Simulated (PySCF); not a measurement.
# Telling isomers of C$_{8}$H$_{12}$O apart by NMR

[PySCF 2.14: NMR shieldings at PBE0/pcSseg-1/GIAO; GFN2-xTB structure; gas phase; non-relativistic; one computed conformer; fast rotation and ring inversion assumed for equivalent nuclei]

References, each an isolated molecule treated in the same way: $^{1}$H and $^{13}$C vs TMS. Where no couplings were computed, multiplicities follow the n + 1 count of equivalent neighbours, and m marks all less simple cases (inequivalent or close neighbours, rings, F or P nearby). Shifts are as computed. Against solution values, carbons near 30 ppm lie about +3 ppm off and those near 130 ppm about +5 ppm. Of 1211 compounds with measured shifts, 218 miss one by over three times the rms of a fit or turn the order of signals round; such compounds aren't used in these exercises.

(1) Tabulate the signals of `C=C[C@@H]1CCC[C@@H]2O[C@H]12`, `C=C(C)C(=C=O)CCC`, `COC[C@]12C[C@@H]3[C@H](C1)[C@@H]32`, `CC#CC(C)(C)C(C)=O` and their relative energies.

(2) What is the quickest way to tell C=C[C@@H]1CCC[C@@H]2O[C@H]12 from C=C(C)C(=C=O)CCC?

(3) What is the quickest way to tell C=C(C)C(=C=O)CCC from COC[C@]12C[C@@H]3[C@H](C1)[C@@H]32?

(4) What is the quickest way to tell C=C[C@@H]1CCC[C@@H]2O[C@H]12 from COC[C@]12C[C@@H]3[C@H](C1)[C@@H]32?

## Answers

(1) 
| SMILES | carbon types | δC | δH | E rel. (kcal/mol) |
| --- | --- | --- | --- | --- |
| C=C[C@@H]1CCC[C@@H]2O[C@H]12 | 4×CH 4×CH2 | 151.2, 120.6, 53.8, 50.0, 49.8, 29.2, 28.5, 25.7 | 6.30 (m, 1H), 5.46 (m, 1H), 5.31 (m, 1H), 2.88 (m, 1H), 2.68 (m, 1H), 2.11 (m, 1H), 1.83 (m, 1H), 1.77 (m, 1H), 1.54 (m, 1H), 1.32 (m, 1H), 1.28 (m, 1H), 1.13 (m, 1H) | 4.1 |
| C=C(C)C(=C=O)CCC | 3×C 3×CH2 2×CH3 | 210.7, 141.3, 108.7, 45.6, 31.7, 27.8, 25.9, 16.7 | 4.90 (br s, 1H), 4.66 (br s, 1H), 2.10 (t, 2H), 1.96 (s, 3H), 1.61 (m, 2H), 1.04 (t, 3H) | 0.0 |
| COC[C@]12C[C@@H]3[C@H](C1)[C@@H]32 | 1×C 3×CH 3×CH2 1×CH3 | 80.0, 61.7, 49.9, 41.1, 33.6, 18.3 | 3.48 (s, 3H), 3.37 (s, 2H), 2.65 (m, 1H), 2.13 (m, 2H), 1.90 (m, 2H), 1.68 (m, 2H) | 38.7 |
| CC#CC(C)(C)C(C)=O | 4×C 4×CH3 | 216.9, 91.5, 87.8, 43.8, 31.1, 29.0, 4.8 | 2.52 (s, 3H), 2.04 (s, 3H), 1.32 (s, 6H) | 8.8 |

Energies are electronic energies at PBE0/pcSseg-1 on these geometries, without zero-point or thermal terms, each for the one conformer computed, which needn't be the lowest.

(2) Both give the same number of carbon signals, but DEPT or the intensities differ. The first has an alkene CH at 151.2 ppm, the second a central carbon of a ketene (C) at 210.7 ppm. In the proton spectra the most deshielded non-exchanging signals are 6.30 (m, 1H) and 4.90 (br s, 1H).

(3) Count the carbon signals: 8 against 6. The first has a central carbon of a ketene (C) at 210.7 ppm, the second a three-membered-ring carbon (CH) at 33.6 ppm. Their most deshielded carbons lie at 210.7 and 80.0 ppm. In the proton spectra the most deshielded non-exchanging signals are 4.90 (br s, 1H) and 3.48 (s, 3H).

(4) Count the carbon signals: 8 against 6. The first has an alkene CH at 151.2 ppm, the second a methyl carbon bonded to O (CH3) at 61.7 ppm. Their most deshielded carbons lie at 151.2 and 80.0 ppm. In the proton spectra the most deshielded non-exchanging signals are 6.30 (m, 1H) and 3.48 (s, 3H).

Time and hardware: 4 timed runs behind this (PBE0/pcSseg-1 NMR shielding; inputs of 21 atoms) took 34 s to 1.9 min of wall time each, on one thread of Arm Neoverse N1 or Intel Xeon at 2.5 GHz (where recorded). Some hosts were shared, so the times are rough.
